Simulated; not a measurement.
Results of a calculation; reference values are marked as such.
Initial-state core-level shifts of the hassium ion Hs+ when its valence configuration changes from [Rn] 5f14 6d5 7s2. Level of theory: scalar-relativistic Kohn-Sham, PBE, spin-polarised, spherical densities, finite nucleus; open shells are filled with parallel spins first (spin-orbit coupling, left out, can overturn this in heavy ions); Fermi nuclear charge, rms radius 5.97 fm (estimated from 0.836 A^(1/3) + 0.57 fm) (a radial shooting solver on a logarithmic mesh with Libxc functionals). Shifts are changes of the shell-averaged eigenvalues in eV (positive: less bound); the change of the density at the nucleus, which sets a Mossbauer isomer shift, is in e/bohr^3, on a base of 2.821e+07.

valence                    2s       3s       3p       5d  density at nucleus
5f12 6d7 7s2          -16.557  -17.924  -17.933  -14.577               +1228
5f13 6d7 7s1           -6.273   -6.957   -6.964   -5.396                -613
5f14 6d3 7s2 7p2       -8.306   -8.240   -8.235   -8.160                +505
5f14 6d5 7s1 7p1       -1.848   -1.851   -1.851   -1.855               -1003
5f13 6d6 7s2           -8.220   -8.880   -8.885   -7.302                +609
5f14 6d6 7s1           +1.795   +1.773   +1.771   +1.769               -1138
5f14 6d4.5 7s2 7p0.5   -2.066   -2.053   -2.052   -2.039                +126
5f13 6d8               -4.565   -5.269   -5.278   -3.717               -1818
5f13 6d5 7s2 7p1      -12.219  -12.854  -12.857  -11.246                +856

Run times: 10 timed runs behind this needed 0.37 to 0.4 s of wall time each (median 0.38 s), on one thread (processor not recorded).
